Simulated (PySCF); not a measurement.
C7H12BNO.
Cartesian coordinates in Å at the PBE0-D3(BJ)/def2-SVP level; atoms count from 1:
```
atom  x, y, z in Å
C1     2.989    1.096   -0.325
O2     1.900    0.568    0.354
C3     1.747   -0.830    0.201
B4     0.438   -1.356    0.988
N5    -0.817   -0.564    0.384
C6    -0.938    0.748    0.637
C7    -1.971    1.500    0.095
C8    -2.906    0.876   -0.726
C9    -2.770   -0.486   -0.982
C10   -1.709   -1.172   -0.409
H11    3.949    0.667    0.028
H12    3.014    2.184   -0.153
H13    2.928    0.916   -1.418
H14    2.640   -1.359    0.594
H15    1.700   -1.073   -0.885
H16    0.468   -1.071    2.180
H17    0.230   -2.548    0.787
H18   -0.162    1.170    1.275
H19   -2.035    2.565    0.323
H20   -3.733    1.443   -1.160
H21   -3.478   -1.022   -1.617
H22   -1.540   -2.239   -0.566
```

The closed-shell ground state was solved at several levels (PySCF, density fitting, gas phase, non-relativistic).

```
            level  basis functions  HOMO (eV)  LUMO (eV)  gap (eV)  dipole (D)
    PBE0/pcSseg-1              230      -6.72      -1.86      4.86        5.66
wB97X-D/def2-SVPD              299      -8.73      -0.17      8.56        5.79
```

(1) Estimate the row for KT2/pcSseg-1, a basis of 230 functions; the other rows only guide the guess.

(2) Over all these levels, which gives the widest orbital gap and which the narrowest?

(3) How far do the dipole and the HOMO energy spread over the levels?

Answers

(1) HOMO -5.38 eV, LUMO -2.67 eV, gap 2.71 eV, dipole 5.39 D.

(2) wB97X-D/def2-SVPD (range-separated hybrid) has the widest, 8.56 eV, and KT2/pcSseg-1 (GGA) the narrowest, 2.71 eV. Functional and basis both differ between the two, so the spread mixes both effects.

(3) The dipole runs from 5.39 to 5.79 D (mean 5.61 D) and the HOMO from -8.73 to -5.38 eV.

One conformer stands for the species.

Wall-clock times with 22 atoms in the input: KT2/pcSseg-1 NMR shielding, 65 s; PBE0/pcSseg-1 NMR shielding, 65 s; TDDFT wB97X-D/def2-SVPD, 12 min. They ran on one thread of Arm Neoverse V2. Each time covers all that its run computed. The hosts were shared with other jobs, which can slow a run.
